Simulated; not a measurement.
`OC(Cl)C[SiH3]` + `C[SiH2][AlH][OH]` → `C[SiH2][AlH][O][SiH3]` + `CC(O)Cl`  (ligand exchange at the Si–C bond)

Isolated molecules relaxed with PBE0-D4/def2-TZVP; ΔE leaves out vibrations. CCSD(T)/CBS is the MP2 limit (def2-TZVPP, def2-QZVPP) plus CCSD(T) − MP2 in def2-TZVPP, frozen cores. Functionals use def2-TZVPP. B3LYP here is the variant with VWN-RPA as its local correlation; programs differ in this. One conformer a species, not always the lowest.

| level | ΔE (kcal/mol) |
| --- | --- |
| r2SCAN-D4 | -27.5 |
| PBE0-D4 | -26.0 |
| B3LYP-D4 | -28.6 |
| r2SCAN | -27.5 |
| B3LYP | -29.2 |
| MP2/def2-TZVPP | -27.8 |
| MP2/def2-QZVPP | -27.8 |
| CCSD/CBS(def2) | -28.4 |

**Question.** What does CCSD(T)/CBS give? (An estimate is asked.)

**Answer.** Computed: -27.5 kcal/mol. The listed levels differ from it by 0.0, 1.5, -1.1, 0.0, -1.7, -0.3, -0.3, -0.9 kcal/mol.

Largest T1 diagnostic among the species: 0.012.

In def2-TZVPP, CCSD(T) changes the Hartree–Fock value by +6.5 kcal/mol (the triples alone add +0.9 kcal/mol) and MP2 changes it by +6.6 kcal/mol. From PBE to PBE0 (25 % exact exchange), in def2-TZVPP and without D4, ΔE moves by −1.5 kcal/mol.

CCSD(T)/CBS has its own doubt, a few kJ/mol and more with outer-core shells, so smaller differences from it don't rank the levels.

Wall-clock times of runs on species here (9 to 14 atoms): PBE0-D4/def2-TZVPP single point (4 runs), 3.2 to 5.5 s each; CCSD(T)/def2-TZVPP single point (4 runs), 2.5 to 7.1 min each. They ran on 2 to 4 threads of various Arm Neoverse and Intel Xeon processors. The hosts were shared with other jobs. The program was a development build.
